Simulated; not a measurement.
Program: an electronic-structure code. Geometries: PBE0-D4/def2-TZVP. ΔE: electronic, gas phase. CCSD(T)/CBS is the MP2 limit (def2-TZVPP, def2-QZVPP) plus CCSD(T) − MP2 in def2-TZVPP, frozen cores. This one scheme is used for every species. Functionals use def2-TZVPP. B3LYP here is the variant with VWN-RPA as its local correlation; programs differ in this. Triplets are unrestricted, without spin–orbit coupling. Elements past krypton have def2 core potentials. For I outer-core shells are correlated without core-valence functions, which leaves a few kJ/mol of doubt a bond.

`C/C=C(\C)I` → `C=C(C)I` + `[CH2]` (triplet)  (formal loss of a carbene)

| level | ΔE (kJ/mol) | difference from CCSD(T)/CBS |
| --- | --- | --- |
| PBE-D4 | 449.9 | 8.2 |
| r2SCAN-D4 | 419.5 | -22.2 |
| PBE0-D4 | 441.3 | -0.4 |
| B3LYP-D4 | 434.4 | -7.3 |
| ωB97X-V | 451.8 | 10.1 |
| ωB97M-V | 443.4 | 1.7 |
| B2PLYP | 431.6 | -10.1 |
| PBE | 443.1 | 1.4 |
| r2SCAN | 417.5 | -24.2 |
| PBE0 | 435.4 | -6.3 |
| B3LYP | 423.7 | -18.0 |
| HF/def2-TZVPP | 290.7 | -151.0 |
| MP2/def2-TZVPP | 444.9 | 3.2 |
| SCS-MP2/def2-TZVPP | 443.8 | 2.1 |
| CCSD/def2-TZVPP | 418.4 | -23.3 |
| CCSD(T)/def2-TZVPP | 430.3 | -11.4 |
| HF/def2-QZVPP | 290.8 | -150.9 |
| MP2/def2-QZVPP | 451.5 | 9.8 |
| SCS-MP2/def2-QZVPP | 451.7 | 10.0 |
| HF/CBS(def2) | 290.8 | -150.9 |
| MP2/CBS(def2) | 456.3 | 14.6 |
| CCSD/CBS(def2) | 429.8 | -11.9 |
| CCSD(T)/CBS | 441.7 | 0 |

Largest T1 diagnostic among the species: 0.011.

From PBE to PBE0 (25 % exact exchange), in def2-TZVPP and without D4, ΔE moves by −7.7 kJ/mol. The D4 term adds +10.7 kJ/mol with B3LYP and +5.9 kJ/mol with PBE0; it sums over pairs of atoms, weighted by their polarisabilities, and B3LYP, whose exchange is more repulsive, gets the larger term.

CCSD(T)/CBS has its own doubt, a few kJ/mol and more with outer-core shells, so smaller differences from it don't rank the levels.

Wall times of runs on species here (3 to 12 atoms): PBE-D4/def2-TZVPP single point (3 runs), 0.5 to 3.5 s each; B97M-V/def2-TZVPP single point (2 runs), 1.1 to 8.5 s each; wB97M-V/def2-TZVPP single point (3 runs), 1.6 to 13 s each; CCSD(T)/def2-TZVPP single point (3 runs), 1 s to 4.5 min each. They ran on 2 to 4 threads of various AMD EPYC and Arm Neoverse processors. The hosts were shared, and the program was a development build.
